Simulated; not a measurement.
Reactions of CH$_{8}$FNSi$_{2}$ (`F[SiH2]NC[SiH3]`).

Calculated with an electronic-structure code (gas phase, PBE0-D4/def2-TZVP geometries, no zero-point term in ΔE). CCSD(T)/CBS is the MP2 limit (def2-TZVPP, def2-QZVPP) plus CCSD(T) − MP2 in def2-TZVPP, frozen cores. This one scheme is used for every species, atoms too. DFT in def2-TZVPP. No spin–orbit coupling; open shells (•) take unrestricted orbitals. Spin–orbit coupling would lower the free atoms: a little for C, F, Si. def2 core potentials past Kr. For Ge, Sn outer-core shells are correlated without core-valence functions, so the limit isn't a true one: a few kJ/mol of doubt a bond, and 10 to 20 or more in all where bonds break to atoms. Scalar relativity is left out up to krypton. One conformer a species, not always the lowest.

| reaction | B2PLYP (kJ/mol) | HF/CBS(def2) (kJ/mol) | PBE0-D4 (kJ/mol) | CCSD(T)/CBS(def2) (kJ/mol) |
| --- | --- | --- | --- | --- |
| `F[SiH2]NC[SiH3]` → C• + F• + 8 H• + N• + 2 Si• | 4437 | 3324 | 4452 | 4499 |
| `F[SiH2]NC[SiH3]` + `NCF` → `FCN[SiH2]F` + `NC[SiH3]` | 4 | -1 | 8 | 5 |
| `F[SiH2]NC[SiH3]` + `[NH2][GeH2][F]` → `[NH2][GeH]([F])[SiH3]` + `CN[SiH2]F` | -35 | -33 | -37 | -33 |
| `F[SiH2]NC[SiH3]` + `[OH][GeH2][OH]` → `[OH][GeH2][O][SiH3]` + `CN[SiH2]F` | -131 | -155 | -114 | -125 |
| `F[SiH2]NC[SiH3]` + `BN` → `BN[SiH2]F` + `NC[SiH3]` | 9 | -1 | 15 | 10 |
| `F[SiH2]NC[SiH3]` + H₂O → `OCN[SiH2]F` + SiH₄ | 27 | 14 | 35 | 40 |
| `F[SiH2]NC[SiH3]` + ethylene → `C=CC[SiH3]` + `N[SiH2]F` | -68 | -67 | -66 | -66 |
| `F[SiH2]NC[SiH3]` + `[OH][SnH2][Cl]` → `[OH][SnH]([Cl])[SiH2]F` + `NC[SiH3]` | 51 | 59 | 44 | 51 |
| `F[SiH2]NC[SiH3]` + `CN[SiH3]` → `CN([SiH3])[SiH2]F` + `NC[SiH3]` | -11 | -11 | -9 | -13 |
| `F[SiH2]NC[SiH3]` → `CN([SiH3])[SiH2]F` | -71 | -80 | -63 | -71 |

Largest T1 diagnostic: 0.013, for `[OH][SnH]([Cl])[SiH2]F`.

Wall-clock times of runs on species here (3 to 13 atoms): PBE0-D4/def2-TZVPP single point (21 runs), 0.2 to 5.5 s each; MP2/def2-QZVPP single point (16 runs), 5 to 35 s each; PBE0-D4/def2-TZVP relaxation (21 runs), 0.8 to 55 s each; PBE0-D4/def2-TZVP vibrational analysis (15 runs), 0.8 s to 4.8 min each. They ran on 2 to 4 threads of various AMD EPYC, Arm Neoverse and Intel Xeon processors (where recorded). Some hosts were shared, so the times are rough. The program was a development build.
